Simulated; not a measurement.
The same group exchange along the group O, S, Se.

Isolated molecules relaxed with PBE0-D4/def2-TZVP; ΔE leaves out vibrations. CCSD(T)/CBS adds triple-zeta CCSD(T) − MP2 to the extrapolated MP2 energy (def2 sets, frozen cores). This one scheme is used for every species. DFT in def2-TZVPP. For Ga, Se outer-core shells are correlated without core-valence functions, which leaves a few kJ/mol of doubt a bond. Scalar relativity is left out up to krypton. One conformer a species, not always the lowest.

```
                                                           reaction  CCSD(T)/CBS(def2) (kcal/mol)
  `C[O][Ga]([F])[F]` + `[F][AlH2]` → `C[O][AlH][F]` + `[F][GaH][F]`                         -25.2
  `C[S][Ga]([F])[F]` + `[F][AlH2]` → `C[S][AlH][F]` + `[F][GaH][F]`                          -7.7
`C[Se][Ga]([F])[F]` + `[F][AlH2]` → `C[Se][AlH][F]` + `[F][GaH][F]`                             ?
```

Question: Fill in the missing values. (Best estimate.)

Answer: The calculation gave: `C[Se][Ga]([F])[F]` + `[F][AlH2]` → `C[Se][AlH][F]` + `[F][GaH][F]`: -5.6 kcal/mol.

Largest T1 diagnostic: 0.015, for `[F][GaH][F]`.

Wall times of runs on species here (4 to 8 atoms): PBE0-D4/def2-TZVPP single point (8 runs), 0.3 to 7 s each; PBE0-D4/def2-TZVP vibrational analysis (8 runs), 3 s to 5.2 min each. They ran on 2 to 4 threads of Arm Neoverse V1 or Arm Neoverse V2 (where recorded). Some hosts were shared, and the program was a development build.
